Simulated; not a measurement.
All-electron atom: the rutherfordium ion Rf2+ in [Xe] 4f14 5d10 5f14 6s1 6p6 7s2 7p1 (not the ground configuration).

All-electron calculation, Dirac Kohn-Sham, PBE, spin-unpolarised, spherical densities, finite nucleus; open shells fill j = l - 1/2 first; Fermi nuclear charge, rms radius 5.95 fm (estimated from 0.836 A^(1/3) + 0.57 fm). Program: a radial shooting solver on a logarithmic mesh with Libxc functionals.

Energy parts (eV):
part                       energy
total                 -1053331.35
kinetic                1397259.43
electron-nucleus      -2816518.74
Hartree                 382382.12
exchange-correlation    -16454.16

Orbitals (lengths in bohr, moments of r in powers of bohr; <r^-3> diverges for s and p1/2):
| orbital | occ. | eigenvalue (eV) | <r^4> | <r^-3> |
|---|---|---|---|---|
| 1s1/2 | 2 | -157148.5 | 9.894e-08 | - |
| 2s1/2 | 2 | -30851.89 | 0.00001250 | - |
| 2p1/2 | 2 | -29942.63 | 6.793e-06 | - |
| 2p3/2 | 4 | -22750.92 | 0.00001646 | 55710 |
| 3s1/2 | 2 | -8100.615 | 0.0004451 | - |
| 3p1/2 | 2 | -7669.089 | 0.0003663 | - |
| 3p3/2 | 4 | -5960.014 | 0.0006947 | 14610 |
| 3d3/2 | 4 | -5283.052 | 0.0004255 | 2631 |
| 3d5/2 | 6 | -4965.560 | 0.0005051 | 1864 |
| 4s1/2 | 2 | -2226.118 | 0.008539 | - |
| 4p1/2 | 2 | -2021.280 | 0.008391 | - |
| 4p3/2 | 4 | -1549.263 | 0.01468 | 4122 |
| 4d3/2 | 4 | -1227.693 | 0.01438 | 715.5 |
| 4d5/2 | 6 | -1146.014 | 0.01659 | 490.6 |
| 4f5/2 | 6 | -722.3759 | 0.01469 | 129.6 |
| 4f7/2 | 8 | -699.1700 | 0.01572 | 119.1 |
| 5s1/2 | 2 | -546.9623 | 0.1338 | - |
| 5p1/2 | 2 | -459.8826 | 0.1513 | - |
| 5p3/2 | 4 | -333.4858 | 0.2685 | 1095 |
| 5d3/2 | 4 | -206.3047 | 0.3936 | 165.7 |
| 5d5/2 | 6 | -187.8316 | 0.4627 | 111.1 |
| 6s1/2 | 1 | -102.3135 | 2.914 | - |
| 6p1/2 | 2 | -74.6694 | 4.304 | - |
| 6p3/2 | 4 | -52.8845 | 8.909 | 177.0 |
| 5f5/2 | 6 | -45.0545 | 1.816 | 17.94 |
| 5f7/2 | 8 | -41.9893 | 2.058 | 16.02 |
| 7s1/2 | 2 | -22.5906 | 95.61 | - |
| 7p1/2 | 1 | -16.5153 | 177.8 | - |
| 7p3/2 | 0 | -13.4954 | 323.0 | 26.19 |

The highest occupied level is 7p1/2 at -16.515 eV. The electron density at the nucleus is 1.719e+07 e/bohr^3. Summed over all electrons, <r^2> = 68.19 bohr^2, which gives a Langevin (diamagnetic) susceptibility term of -54 x 10^-6 cm^3/mol. The density falls to 0.001 e/bohr^3 at r = 4.50 bohr.

Cost: the run behind this needed 0.2 s (wall time) on one thread (processor not recorded).
